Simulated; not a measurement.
Reactions of C$_{2}$H$_{3}$ClSn (`C#[C][SnH2][Cl]`).

Program: an electronic-structure code. Geometries: PBE0-D4/def2-TZVP. ΔE: electronic, gas phase. CCSD(T)/CBS adds triple-zeta CCSD(T) − MP2 to the extrapolated MP2 energy (def2 sets, frozen cores). This one scheme is used for every species, atoms too. Functionals use def2-TZVPP. No spin–orbit coupling; open shells (•) take unrestricted orbitals. Spin–orbit coupling would lower the free atoms: a little for Cl. Elements past krypton have def2 core potentials. For Se, Sn outer-core shells are correlated without core-valence functions, so the limit isn't a true one: a few kJ/mol of doubt a bond, and 10 to 20 or more in all where bonds break to atoms. Scalar relativity is left out up to krypton. Each species was taken in one conformer, which may not be the lowest.

```json
{"reaction": "`C#[C][SnH2][Cl]` + H₂S → `[SH][SnH2][Cl]` + `C#C`", "PBE-D4 (kJ/mol)": "-54", "B2PLYP (kJ/mol)": "-47"}
{"reaction": "`C#[C][SnH2][Cl]` → Cl• + `C#[C][SnH2]`•", "PBE-D4 (kJ/mol)": "390", "B2PLYP (kJ/mol)": "380"}
{"reaction": "`C#[C][SnH2][Cl]` + NH₃ → `C#CN` + `[Cl][SnH3]`", "PBE-D4 (kJ/mol)": "53", "B2PLYP (kJ/mol)": "69"}
{"reaction": "`C#[C][SnH2][Cl]` + BH₃ → `[BH2][SnH2][C]#C` + HCl", "PBE-D4 (kJ/mol)": "86", "B2PLYP (kJ/mol)": "99"}
{"reaction": "`C#[C][SnH2][Cl]` + CH₄ → `C#[C][SnH2][CH3]` + HCl", "PBE-D4 (kJ/mol)": "108", "B2PLYP (kJ/mol)": "113"}
{"reaction": "`C#[C][SnH2][Cl]` + `C#C` → `C#[C][SnH2][C]#C` + HCl", "PBE-D4 (kJ/mol)": "76", "B2PLYP (kJ/mol)": "75"}
{"reaction": "`C#[C][SnH2][Cl]` + HCl → `[Cl][SnH2][Cl]` + `C#C`", "PBE-D4 (kJ/mol)": "-77", "B2PLYP (kJ/mol)": "-75"}
{"reaction": "`C#[C][SnH2][Cl]` + H–F → `C#[C][SnH2][F]` + HCl", "PBE-D4 (kJ/mol)": "33", "B2PLYP (kJ/mol)": "31"}
{"reaction": "`C#[C][SnH2][Cl]` + `C[SeH]` → `C[Se][SnH2][Cl]` + `C#C`", "PBE-D4 (kJ/mol)": "-72", "B2PLYP (kJ/mol)": "-63"}
{"reaction": "`C#[C][SnH2][Cl]` + CH₃SH → `C[S][SnH2][Cl]` + `C#C`", "PBE-D4 (kJ/mol)": "-55", "B2PLYP (kJ/mol)": "-45"}
```

Give the CCSD(T)/CBS values in the same order. (Estimate.)

Computed: -47, 405, 84, 95, 107, 73, -73, 38, -69, -49 kJ/mol.

Largest T1 diagnostic: 0.019, for `C#[C][SnH2]`•.

Wall-clock times of runs on species here (2 to 10 atoms): PBE0-D4/def2-TZVPP single point (21 runs), 0.15 to 8.5 s each on 2 to 4 threads; PBE-D4/def2-TZVPP single point (21 runs), 0.2 to 6 s each on 2 to 4 threads; CCSD(T)/def2-TZVPP single point (21 runs), 0.25 s to 4.7 min each on 2 to 4 threads, plus one NVIDIA H100 GPU for 2 of the runs; PBE0-D4/def2-TZVP relaxation (21 runs), 0.6 to 72 s each on 2 to 4 threads; PBE0-D4/def2-TZVP vibrational analysis (20 runs), 1.2 s to 5.9 min each on 2 to 4 threads. They ran on various AMD EPYC, Arm Neoverse and Intel Xeon processors (where recorded). Some hosts and some GPUs were shared, so the times are rough. The program was a development build.
